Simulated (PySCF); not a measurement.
trisilylphosphine (H₉PSi₃), singlet, geometry from GFN2-xTB; MP2/STO-3G (PySCF).

This input is right and runs as meant.

Here is a job for PySCF.
```python
from pyscf import gto, scf, mp

mol = gto.M(
    atom='''
Si   -0.73150406    1.82305785   -0.40791737
P     0.18821174   -0.17350413   -0.73727730
Si    1.86473710   -0.16240545    0.72209052
Si   -1.27528289   -1.52970289    0.24227527
H     0.23660144    2.81452484   -0.86999042
H    -1.05477390    2.07124934    1.00037921
H    -1.95510257    1.86016427   -1.20489688
H     2.82295740    0.83662120    0.25571496
H     2.44340496   -1.50357383    0.70954322
H     1.42887523    0.17189027    2.08138167
H    -0.68465939   -2.86566528    0.23155487
H    -2.49681096   -1.47983083   -0.55717985
H    -1.57497050   -1.13611115    1.62237473
''',
    basis='sto-3g',
    verbose=4,
)

mf = scf.RHF(mol)
mf.kernel()

pt = mp.MP2(mf)
pt.kernel()
print('E(MP2) = %.10f' % pt.e_tot)
mf.analyze()
```

It converges to -1199.16444 Eh.

Edit:
```diff
-H    -1.05477390    2.07124934    1.00037921
+H    -1.05477390    2.07124934
```

Task: What happens when this is run?

Result: The z coordinate of atom 6 was lost. The program stops before any SCF cycle: `ValueError: Coordinates error in H    -1.05477390    2.07124934`.

Edit:
```diff
     basis='sto-3g',
+    unit='Bohr',
 )
```

Task: Predict the outcome of the edited job.

Result: unit='Bohr' was typed over coordinates in ångström. The run ends without an error, but with the wrong result: -1188.12325 Eh against -1199.16444 Eh for the correct input (11.04 Eh). Signs: nuclear repulsion 657.04 Eh in place of 347.69 Eh; MP2 correlation energy -0.1258 Eh in place of -0.1628 Eh.

Edit:
```diff
 mf = scf.RHF(mol)
+mf.max_cycle = 2
 mf.kernel()
```

Task: What happens when this is run?

Result: The correlated step ran on an unconverged SCF. The run doesn't converge: `SCF not converged.`.
